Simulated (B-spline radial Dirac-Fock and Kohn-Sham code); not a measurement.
## Electron momentum distribution of Cf⁸⁷⁺: Compton profiles

System: californium as Cf⁸⁷⁺, configuration [Ne] 3s1.

Model: the impulse approximation on configuration-average Dirac-Fock orbitals. Program: an atomic code on a B-spline grid. pz is in atomic units of momentum; subshell profiles are per electron, for a selection of subshells; open shells are spread over both j values by their weights.

```tsv
pz	J total	J 1s1/2	J 2s1/2	J 3s1/2
0	0.1862	0.00669	0.0237	0.0474
0.8	0.1858	0.00669	0.0237	0.0470
1	0.1856	0.00669	0.0237	0.0468
1.2	0.1853	0.00669	0.0237	0.0466
1.4	0.1850	0.00669	0.0236	0.0463
1.6	0.1846	0.00669	0.0236	0.0460
1.8	0.1841	0.00668	0.0236	0.0456
2	0.1837	0.00668	0.0235	0.0452
2.5	0.1823	0.00668	0.0234	0.0441
3	0.1806	0.00668	0.0232	0.0427
4	0.1765	0.00667	0.0229	0.0395
5	0.1717	0.00665	0.0224	0.0357
7	0.1606	0.00662	0.0211	0.0273
10	0.1434	0.00654	0.0188	0.0159
15	0.1204	0.00636	0.0141	0.00598
20	0.1026	0.00612	0.00959	0.00435
30	0.06902	0.00550	0.00349	0.00330
40	0.04246	0.00479	0.00117	0.00119
60	0.01744	0.00338	0.000576	0.000159
100	0.005006	0.00149	0.000385	0.000112
```

J(0) = 0.1862. The 2p3/2 subshell gives the largest part, 30 %.

Mean momentum ⟨p⟩ by subshell (a.u.): 1s1/2 127, 2s1/2 45.6, 2p1/2 58.5, 2p3/2 45.3, 3s1/2 24.6.

Values without a named source are computed, but for edge energies of neutral atoms, which are taken from tables.
